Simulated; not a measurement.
Molecular dynamics of ClH$_{3}$Sn

Input file:

```yaml
crystal:
  periodic: [false, false, false]
  atoms:
    - { symbol: Sn, position_ang: [0.253809, 0.0, -0.46316] }
    - { symbol: Cl, position_ang: [1.316171, 0.0, 2.012579] }
    - { symbol: H, position_ang: [1.854547, 0.0, 0.414049] }
    - { symbol: H, position_ang: [-0.815964, 1.36909, -0.347534] }
    - { symbol: H, position_ang: [-0.815964, -1.36909, -0.347534] }
basis:
  gaussian: { orbitals: def2-TZVP }
hamiltonian:
  xc: pbe
md:
  timestep: 0.5
  n_steps: 200
  ensemble: nve
  temperature: 100.0
  initial_velocities: maxwell_boltzmann
  seed: 2634
```

Command:

```bash
$ dft run input.yaml --threads 2 --pin off --max-ram 3072MiB --backend cpu --events-out ev --progress --plain --runs-dir out
```

It starts at the highest image of a converged band, a first-order saddle point between two minima.

Output, in part (one step line in 4, the closing report, with atoms numbered from 0):

```
md step     0: t =     0.00 fs  T =   100.0 K  F+E_penalty+E_count = -18396.83702235 eV  E_kin = 0.038778 eV  conserved = -18396.79824435 eV  (28 SCF iters)
md step     4: t =     2.00 fs  T =    80.0 K  F+E_penalty+E_count = -18396.82921504 eV  E_kin = 0.031023 eV  conserved = -18396.79819226 eV  (32 SCF iters)
md step     8: t =     4.00 fs  T =    47.6 K  F+E_penalty+E_count = -18396.81658700 eV  E_kin = 0.018463 eV  conserved = -18396.79812397 eV  (32 SCF iters)
md step    12: t =     6.00 fs  T =    42.4 K  F+E_penalty+E_count = -18396.81455569 eV  E_kin = 0.016426 eV  conserved = -18396.79812929 eV  (32 SCF iters)
md step    16: t =     8.00 fs  T =    61.5 K  F+E_penalty+E_count = -18396.82204063 eV  E_kin = 0.023844 eV  conserved = -18396.79819671 eV  (32 SCF iters)
md step    20: t =    10.00 fs  T =    66.4 K  F+E_penalty+E_count = -18396.82398427 eV  E_kin = 0.025752 eV  conserved = -18396.79823229 eV  (31 SCF iters)
md step    24: t =    12.00 fs  T =    39.2 K  F+E_penalty+E_count = -18396.81338318 eV  E_kin = 0.015215 eV  conserved = -18396.79816773 eV  (31 SCF iters)
md step    28: t =    14.00 fs  T =    18.2 K  F+E_penalty+E_count = -18396.80515192 eV  E_kin = 0.007056 eV  conserved = -18396.79809556 eV  (31 SCF iters)
md step    32: t =    16.00 fs  T =    43.0 K  F+E_penalty+E_count = -18396.81481288 eV  E_kin = 0.016670 eV  conserved = -18396.79814285 eV  (31 SCF iters)
md step    36: t =    18.00 fs  T =    89.0 K  F+E_penalty+E_count = -18396.83273550 eV  E_kin = 0.034528 eV  conserved = -18396.79820785 eV  (27 SCF iters)
md step    40: t =    20.00 fs  T =   120.8 K  F+E_penalty+E_count = -18396.84499230 eV  E_kin = 0.046829 eV  conserved = -18396.79816351 eV  (31 SCF iters)
md step    44: t =    22.00 fs  T =   162.8 K  F+E_penalty+E_count = -18396.86120435 eV  E_kin = 0.063138 eV  conserved = -18396.79806651 eV  (31 SCF iters)
md step    48: t =    24.00 fs  T =   273.0 K  F+E_penalty+E_count = -18396.90389304 eV  E_kin = 0.105873 eV  conserved = -18396.79801964 eV  (32 SCF iters)
md step    52: t =    26.00 fs  T =   483.3 K  F+E_penalty+E_count = -18396.98544199 eV  E_kin = 0.187410 eV  conserved = -18396.79803213 eV  (31 SCF iters)
md step    56: t =    28.00 fs  T =   793.5 K  F+E_penalty+E_count = -18397.10573651 eV  E_kin = 0.307701 eV  conserved = -18396.79803580 eV  (30 SCF iters)
md step    60: t =    30.00 fs  T =  1212.6 K  F+E_penalty+E_count = -18397.26822977 eV  E_kin = 0.470232 eV  conserved = -18396.79799775 eV  (28 SCF iters)
md step    64: t =    32.00 fs  T =  1773.4 K  F+E_penalty+E_count = -18397.48578168 eV  E_kin = 0.687700 eV  conserved = -18396.79808191 eV  (28 SCF iters)
md step    68: t =    34.00 fs  T =  2437.1 K  F+E_penalty+E_count = -18397.74352783 eV  E_kin = 0.945051 eV  conserved = -18396.79847720 eV  (27 SCF iters)
md step    72: t =    36.00 fs  T =  3003.2 K  F+E_penalty+E_count = -18397.96349614 eV  E_kin = 1.164593 eV  conserved = -18396.79890294 eV  (28 SCF iters)
md step    76: t =    38.00 fs  T =  3263.6 K  F+E_penalty+E_count = -18398.06453332 eV  E_kin = 1.265566 eV  conserved = -18396.79896683 eV  (27 SCF iters)
md step    80: t =    40.00 fs  T =  3207.7 K  F+E_penalty+E_count = -18398.04265600 eV  E_kin = 1.243894 eV  conserved = -18396.79876154 eV  (27 SCF iters)
md step    84: t =    42.00 fs  T =  2976.0 K  F+E_penalty+E_count = -18397.95260385 eV  E_kin = 1.154041 eV  conserved = -18396.79856286 eV  (27 SCF iters)
md step    88: t =    44.00 fs  T =  2700.4 K  F+E_penalty+E_count = -18397.84564263 eV  E_kin = 1.047172 eV  conserved = -18396.79847105 eV  (27 SCF iters)
md step    92: t =    46.00 fs  T =  2439.8 K  F+E_penalty+E_count = -18397.74455058 eV  E_kin = 0.946109 eV  conserved = -18396.79844134 eV  (27 SCF iters)
md step    96: t =    48.00 fs  T =  2209.3 K  F+E_penalty+E_count = -18397.65511385 eV  E_kin = 0.856734 eV  conserved = -18396.79837980 eV  (28 SCF iters)
md step   100: t =    50.00 fs  T =  2037.4 K  F+E_penalty+E_count = -18397.58835442 eV  E_kin = 0.790075 eV  conserved = -18396.79827964 eV  (27 SCF iters)
md step   104: t =    52.00 fs  T =  1970.9 K  F+E_penalty+E_count = -18397.56248422 eV  E_kin = 0.764261 eV  conserved = -18396.79822333 eV  (27 SCF iters)
md step   108: t =    54.00 fs  T =  2039.4 K  F+E_penalty+E_count = -18397.58903546 eV  E_kin = 0.790853 eV  conserved = -18396.79818240 eV  (27 SCF iters)
md step   112: t =    56.00 fs  T =  2260.2 K  F+E_penalty+E_count = -18397.67473741 eV  E_kin = 0.876461 eV  conserved = -18396.79827655 eV  (27 SCF iters)
md step   116: t =    58.00 fs  T =  2570.1 K  F+E_penalty+E_count = -18397.79523630 eV  E_kin = 0.996647 eV  conserved = -18396.79858911 eV  (27 SCF iters)
md step   120: t =    60.00 fs  T =  2795.4 K  F+E_penalty+E_count = -18397.88276608 eV  E_kin = 1.083983 eV  conserved = -18396.79878355 eV  (27 SCF iters)
md step   124: t =    62.00 fs  T =  2822.1 K  F+E_penalty+E_count = -18397.89307825 eV  E_kin = 1.094337 eV  conserved = -18396.79874154 eV  (27 SCF iters)
md step   128: t =    64.00 fs  T =  2669.4 K  F+E_penalty+E_count = -18397.83378422 eV  E_kin = 1.035127 eV  conserved = -18396.79865722 eV  (27 SCF iters)
md step   132: t =    66.00 fs  T =  2391.0 K  F+E_penalty+E_count = -18397.72578677 eV  E_kin = 0.927184 eV  conserved = -18396.79860228 eV  (28 SCF iters)
md step   136: t =    68.00 fs  T =  2030.7 K  F+E_penalty+E_count = -18397.58592049 eV  E_kin = 0.787455 eV  conserved = -18396.79846596 eV  (27 SCF iters)
md step   140: t =    70.00 fs  T =  1677.7 K  F+E_penalty+E_count = -18397.44879853 eV  E_kin = 0.650572 eV  conserved = -18396.79822652 eV  (27 SCF iters)
md step   144: t =    72.00 fs  T =  1475.6 K  F+E_penalty+E_count = -18397.37022841 eV  E_kin = 0.572194 eV  conserved = -18396.79803459 eV  (27 SCF iters)
md step   148: t =    74.00 fs  T =  1532.9 K  F+E_penalty+E_count = -18397.39247361 eV  E_kin = 0.594419 eV  conserved = -18396.79805472 eV  (27 SCF iters)
md step   152: t =    76.00 fs  T =  1824.6 K  F+E_penalty+E_count = -18397.50589515 eV  E_kin = 0.707548 eV  conserved = -18396.79834752 eV  (27 SCF iters)
md step   156: t =    78.00 fs  T =  2187.4 K  F+E_penalty+E_count = -18397.64679219 eV  E_kin = 0.848216 eV  conserved = -18396.79857603 eV  (28 SCF iters)
md step   160: t =    80.00 fs  T =  2500.3 K  F+E_penalty+E_count = -18397.76811642 eV  E_kin = 0.969565 eV  conserved = -18396.79855133 eV  (27 SCF iters)
md step   164: t =    82.00 fs  T =  2783.4 K  F+E_penalty+E_count = -18397.87784450 eV  E_kin = 1.079364 eV  conserved = -18396.79848003 eV  (26 SCF iters)
md step   168: t =    84.00 fs  T =  3081.4 K  F+E_penalty+E_count = -18397.99344967 eV  E_kin = 1.194900 eV  conserved = -18396.79854950 eV  (27 SCF iters)
md step   172: t =    86.00 fs  T =  3345.4 K  F+E_penalty+E_count = -18398.09602790 eV  E_kin = 1.297275 eV  conserved = -18396.79875339 eV  (26 SCF iters)
md step   176: t =    88.00 fs  T =  3436.9 K  F+E_penalty+E_count = -18398.13168765 eV  E_kin = 1.332778 eV  conserved = -18396.79890975 eV  (27 SCF iters)
md step   180: t =    90.00 fs  T =  3247.6 K  F+E_penalty+E_count = -18398.05814466 eV  E_kin = 1.259360 eV  conserved = -18396.79878489 eV  (27 SCF iters)
md step   184: t =    92.00 fs  T =  2833.9 K  F+E_penalty+E_count = -18397.89740691 eV  E_kin = 1.098920 eV  conserved = -18396.79848646 eV  (27 SCF iters)
md step   188: t =    94.00 fs  T =  2352.8 K  F+E_penalty+E_count = -18397.71072744 eV  E_kin = 0.912364 eV  conserved = -18396.79836296 eV  (27 SCF iters)
md step   192: t =    96.00 fs  T =  1883.8 K  F+E_penalty+E_count = -18397.52879326 eV  E_kin = 0.730483 eV  conserved = -18396.79830990 eV  (26 SCF iters)
md step   196: t =    98.00 fs  T =  1466.3 K  F+E_penalty+E_count = -18397.36677034 eV  E_kin = 0.568619 eV  conserved = -18396.79815155 eV  (27 SCF iters)
md step   200: t =   100.00 fs  T =  1191.0 K  F+E_penalty+E_count = -18397.25984822 eV  E_kin = 0.461848 eV  conserved = -18396.79800060 eV  (27 SCF iters)
Total energy: -18397.25989332 eV, -676.0868309690 hartree
Atom 0 at     0.259632    -0.001401    -0.374357 Å, force     2.371701     0.112577    -2.036743 eV/Å
Atom 1 at     1.263445     0.004166     1.822192 Å, force    -0.996171    -0.014592    -0.505280 eV/Å
Atom 2 at     1.901031     0.027371    -1.151543 Å, force    -0.602207     0.015427     0.429631 eV/Å
Atom 3 at    -0.291217     1.294742    -1.440251 Å, force    -0.358994     0.186434     1.085894 eV/Å
Atom 4 at    -0.218615    -1.303646    -1.451683 Å, force    -0.414329    -0.299845     1.026497 eV/Å
Dipole moment:    -0.388419    -0.006005    -0.129625 e Å
```

All steps were run. The conserved energy stayed within 0.15 meV per atom of its start (net change 0.049 meV per atom), so the integration is sound. The kinetic energy rose, since the run started high on the potential surface and went downhill. A run of 0.1 ps of so small a system gives no equilibrium averages. The orbitals stay closed-shell, which can raise the energy where a bond breaks towards radicals; this wasn't checked here.

Between its relaxed ends the band would form Cl2–H3 and break Sn1–H3. These pairs go: Cl2–H3 1.69 → 3.04 Å, Sn1–H3 1.83 → 1.82 Å. In the last frame they stand as before the step (other bonds may differ from the relaxed reactants and products). It ends as one piece, ClH3Sn. Pairs count as bonded within 1.25 times the sum of covalent radii (0.12 Å more for H–H).

Last frame:

```xyz
5
Properties=species:S:1:pos:R:3
Sn 0.260 -0.001 -0.374
Cl 1.263 0.004 1.822
H 1.901 0.027 -1.151
H -0.291 1.295 -1.440
H -0.219 -1.304 -1.452
```

The run took 4.2 min on 2 threads of Arm Neoverse V1, with other jobs on the host, peak memory 0.16 GiB.
